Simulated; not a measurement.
Geometry (Å), basis aug-cc-pVQZ:
```xyz
3

O     -1.25481     0.72747    -0.00013
Se     0.02741    -0.38267    -0.00019
O      1.13833     0.89887     0.00092
```

Output of a run of the program:

```
Functional definition: HF
integrals: 0.16 GiB planned
1215 factors; their error is unknown
mean field: 1.37 GiB planned
mean field evaluation 1: about -69372.4963 eV, gradient 2.6e1 eV
mean field evaluation 2: about -69374.1764 eV, gradient 2.0e1 eV
mean field evaluation 4: about -69375.7004 eV, gradient 1.4e0 eV
mean field evaluation 8: about -69375.7386 eV, gradient 1.4e-1 eV
mean field evaluation 16: about -69376.4267 eV, gradient 8.1e-3 eV
mean field evaluation 32: about -69376.9163 eV, gradient 1.7e0 eV
mean field evaluation 64: about -69377.0016 eV, gradient 1.3e0 eV
mean field evaluation 96: about -69375.4755 eV, gradient 1.7e0 eV
mean field evaluation 128: about -69376.4267 eV, gradient 1.7e-3 eV
mean field -69377.51851399 eV, -2549.5767796182 hartree, gradient 1.7e-5 eV, S^2 2.038653; 2 other end points of the search recorded, 0 dependent functions left out
reference -69377.51851399 eV, -2549.5767796182 hartree; 26, 24 occupied and 227, 229 virtual orbitals, 1215 factors
Total energy: -69377.51851399 eV, -2549.5767796182 hartree
```

Write an input that produces this run.

This is not unique; one that fits is 
Input:
```yaml
crystal:
  periodic: [false, false, false]
  atoms:
    - {symbol: O, position_ang: [-1.25481271, 0.72747206, -0.00013333]}
    - {symbol: Se, position_ang: [0.02740695, -0.38266873, -0.00018516]}
    - {symbol: O, position_ang: [1.13833316, 0.89887003, 0.00092026]}
basis:
  gaussian:
    orbitals: aug-cc-pVQZ
hamiltonian:
  xc: hf
magnetization: {spin_polarized: true, initial_magnetization: 2}
```
